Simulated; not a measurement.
Reactions of `CCOC(=S)S`.

Computed with an electronic-structure code on PBE0-D4/def2-TZVP structures; ΔE is electronic, products minus reactants. CCSD(T)/CBS adds triple-zeta CCSD(T) − MP2 to the extrapolated MP2 energy (def2 sets, frozen cores). This one scheme is used for every species, atoms too. Functionals use def2-TZVPP. No spin–orbit coupling; open shells (•) take unrestricted orbitals. Spin–orbit coupling would lower the free atoms: a little for C, O, S. One conformer a species, not always the lowest.

```csv
reaction,r2SCAN-D4 (eV),ωB97M-V (eV),CCSD/CBS(def2) (eV),HF/CBS(def2) (eV),CCSD(T)/CBS(def2) (eV)
`CCOC(=S)S` → 3 C• + 6 H• + O• + 2 S•,47.46,47.29,45.99,32.71,46.98
`CCOC(=S)S` → `OC(=S)S` + `C=C`,0.73,0.64,0.58,0.34,0.61
`CCOC(=S)S` + H₂ → `S=CS` + `CCO`,-0.31,-0.41,-0.55,-0.72,-0.46
`CCOC(=S)S` + `CCN` → `CCNCC` + `OC(=S)S`,-0.22,-0.27,-0.27,-0.27,-0.25
`CCOC(=S)S` + H₂O → `OC(=S)S` + `CCO`,-0.05,-0.08,-0.03,-0.19,0.01
`CCOC(=S)S` → `C[C@H]1O[C@H](S)S1`,0.65,0.43,0.40,0.51,0.45
`CCOC(=S)S` + `C[Si](O)(F)Cl` → `CCO[Si](C)(F)Cl` + `OC(=S)S`,-0.07,-0.12,-0.10,-0.18,-0.07
`CCOC(=S)S` → `COC(=S)SC`,0.01,0.04,0.06,0.13,0.04
```

Largest T1 diagnostic: 0.018, for `S=CS`.

Wall-clock times of runs on species here: PBE0-D4/def2-TZVP vibrational analysis (9 runs), 0.15 s to 4 min each. They ran on 2 to 4 threads of various AMD EPYC and Arm Neoverse processors (where recorded). Some shared hosts; development build.
